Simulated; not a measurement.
Breaking the O4–H5 bond in GaH3O (SMILES [OH][GaH2]) (multiplicity 1 held, fragments rigid). Energies count from the point at 0.962 Å.
Geometry at that point (charge 0, multiplicity 1):
```json
[
 {"atom": "Ga", "x (Å)": "-0.2252", "y (Å)": "-0.2844", "z (Å)": "0.0258"},
 {"atom": "H", "x (Å)": "0.0603", "y (Å)": "-1.2972", "z (Å)": "1.1723"},
 {"atom": "H", "x (Å)": "-1.3595", "y (Å)": "-0.3087", "z (Å)": "-1.0529"},
 {"atom": "O", "x (Å)": "0.9382", "y (Å)": "1.0873", "z (Å)": "-0.0240"},
 {"atom": "H", "x (Å)": "0.7756", "y (Å)": "1.7230", "z (Å)": "-0.7275"}
]
```

R- and RO- levels are restricted; in cc, def2 and unpolarised 6-31G sets they are followed outwards from rest. U- levels take the lowest unrestricted solution at each point, which mixes spins at long bonds. Active spaces are followed from a long bond inwards. Of the coupled-cluster curves, these end over 12 kcal/mol above U-CCSD(T), on another limit or by the restricted method's failure: R-CCSD/cc-pVTZ. Curves can end on different states.

Frozen-core correlation. Filled d and f shells under p-block atoms count as core.

Programs: an electronic-structure code (Gaussian basis) for Hartree–Fock, density functionals and correlated methods. Values without a source in brackets are computed.

Energies in kcal/mol.

```tsv
R (Å)	R-HF/cc-pVTZ	R-PBE/cc-pVTZ	R-CCSD/cc-pVTZ	U-CCSD/cc-pVTZ	CASSCF(4,3)/cc-pVTZ	FIC-MRCISD+Q on CASSCF(4,3)/cc-pVTZ
0.770	30.6	37.4	34.7	34.7	34.6	34.5
0.866	4.2	7.8	6.4	6.4	6.4	6.5
0.962	0.0	0.0	0.0	0.0	0.0	0.0
1.058	7.3	3.7	5.1	5.1	4.7	4.9
1.154	20.4	13.0	15.9	15.9	14.7	15.6
1.299	44.3	31.3	36.1	36.1	33.0	35.4
1.443	68.9	50.3	56.6	57.0	50.7	55.4
1.684	106.0	78.6	85.8	87.3	73.8	82.8
1.924	136.7	100.7	106.9	106.7	88.0	100.7
2.213	165.4	119.7	122.4	115.6	96.4	111.8
2.598	193.3	135.5	132.5	118.3	100.4	117.4
3.079	216.6	146.3	137.2	118.9	101.6	119.2
```

Doubts at one or more of the structures used: a restricted determinant that unrestricted orbitals would lower (R-HF/cc-pVTZ, R-PBE/cc-pVTZ, R-CCSD/cc-pVTZ); other coupled-cluster roots lie near (R-CCSD/cc-pVTZ); T1 above 0.05 (R-CCSD/cc-pVTZ, U-CCSD/cc-pVTZ); a spin-contaminated determinant (U-CCSD/cc-pVTZ); active orbitals that take no part (CASSCF(4,3)/cc-pVTZ, FIC-MRCISD+Q on CASSCF(4,3)/cc-pVTZ).

The program is a quantum-chemistry and plane-wave code.
